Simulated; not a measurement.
Isolated molecules relaxed with PBE0-D4/def2-TZVP; ΔE leaves out vibrations. CBS: MP2 limit from def2 TZ/QZ plus the TZ coupled-cluster correction, frozen cores. This one scheme is used for every species. Functionals use def2-TZVPP. B3LYP here is the variant with VWN-RPA as its local correlation; programs differ in this. HSE06 is defined as in plane-wave codes. For Se outer-core shells are correlated without core-valence functions, which leaves a few kJ/mol of doubt a bond. Scalar relativity is left out up to krypton. Each species was taken in one conformer, which may not be the lowest.

Consider the substitution at a C–C bond: `CCF` + `FB(F)[SeH]` → `C[Se]B(F)F` + `CF`.

```json
{"level": "revPBE-D4", "ΔE (kJ/mol)": "14.4"}
{"level": "B3LYP-D4", "ΔE (kJ/mol)": "16.2"}
{"level": "ωB97X-V", "ΔE (kJ/mol)": "19.7"}
{"level": "HSE06", "ΔE (kJ/mol)": "20.3"}
```

Task: What does CCSD(T)/CBS give? (Best estimate.)

Result: The calculation gave: +16.8 kJ/mol. The listed levels differ from it by -2.4, -0.6, 2.9, 3.5 kJ/mol.

Largest T1 diagnostic among the species: 0.012.

In def2-TZVPP, CCSD(T) changes the Hartree–Fock value by −5.8 kJ/mol (the triples alone add −1.6 kJ/mol) and MP2 changes it by −9.0 kJ/mol. The D4 term adds −3.4 kJ/mol with B3LYP and −1.8 kJ/mol with PBE0; it sums over pairs of atoms, weighted by their polarisabilities, and B3LYP, whose exchange is more repulsive, gets the larger term. At CCSD(T), def2-SVP lies +15.7 kJ/mol from the extrapolated value and def2-TZVPP +0.0 kJ/mol.

CCSD(T)/CBS has its own doubt, a few kJ/mol and more with outer-core shells, so smaller differences from it don't rank the levels.

Wall times of runs on species here (5 to 8 atoms): revPBE-D4/def2-TZVPP single point (4 runs), 0.55 to 1.6 s each; PBE0-D4/def2-TZVPP single point (4 runs), 0.55 to 2.3 s each; CCSD(T)/def2-SVP single point (4 runs), 0.25 to 6.5 s each; wB97X-V/def2-TZVPP single point (4 runs), 1.8 to 6 s each; PBE0-D4/def2-TZVP relaxation (4 runs), 4.2 to 24 s each; PBE0-D4/def2-TZVP vibrational analysis (4 runs), 7.5 s to 1.8 min each. They ran on 2 to 4 threads of Arm Neoverse V1 (where recorded). Some hosts were shared, and the program was a development build.
